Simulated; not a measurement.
Reactions of C2H6SeSi (`C[SiH]1C[Se]1`).

Calculated with an electronic-structure code (gas phase, PBE0-D4/def2-TZVP geometries, no zero-point term in ΔE). CCSD(T)/CBS adds triple-zeta CCSD(T) − MP2 to the extrapolated MP2 energy (def2 sets, frozen cores). Functionals use def2-TZVPP. For Ga, Se outer-core shells are correlated without core-valence functions, which leaves a few kJ/mol of doubt a bond. Scalar relativity is left out up to krypton. One conformer a species, not always the lowest.

```json
{"reaction": "`C[SiH]1C[Se]1` + `OC1(O)BC1` → `C1[SiH2][Se]1` + `COC1(O)BC1`", "ωB97M-V (kJ/mol)": "93", "ωB97X-V (kJ/mol)": "88", "PBE0-D4 (kJ/mol)": "95", "CCSD(T)/CBS(def2) (kJ/mol)": "93"}
{"reaction": "`C[SiH]1C[Se]1` + `C[SiH](O)Cl` → `CO[SiH](C)Cl` + `C1[SiH2][Se]1`", "ωB97M-V (kJ/mol)": "103", "ωB97X-V (kJ/mol)": "97", "PBE0-D4 (kJ/mol)": "104", "CCSD(T)/CBS(def2) (kJ/mol)": "104"}
{"reaction": "`C[SiH]1C[Se]1` + `CB(C)F` → `F[SiH]1C[Se]1` + `CB(C)C`", "ωB97M-V (kJ/mol)": "28", "ωB97X-V (kJ/mol)": "28", "PBE0-D4 (kJ/mol)": "31", "CCSD(T)/CBS(def2) (kJ/mol)": "25"}
{"reaction": "`C[SiH]1C[Se]1` + `C[O][Ga]([OH])[SH]` → `C[O][Ga]([SH])[O]C` + `C1[SiH2][Se]1`", "ωB97M-V (kJ/mol)": "112", "ωB97X-V (kJ/mol)": "106", "PBE0-D4 (kJ/mol)": "111", "CCSD(T)/CBS(def2) (kJ/mol)": "112"}
```

Largest T1 diagnostic: 0.014, for `C[O][Ga]([OH])[SH]`.

Wall-clock times of runs on species here: PBE0-D4/def2-TZVP vibrational analysis (7 runs), 57 s to 2.6 min each. They ran on 2 to 4 threads of various Arm Neoverse and Intel Xeon processors (where recorded). Some shared hosts; development build.
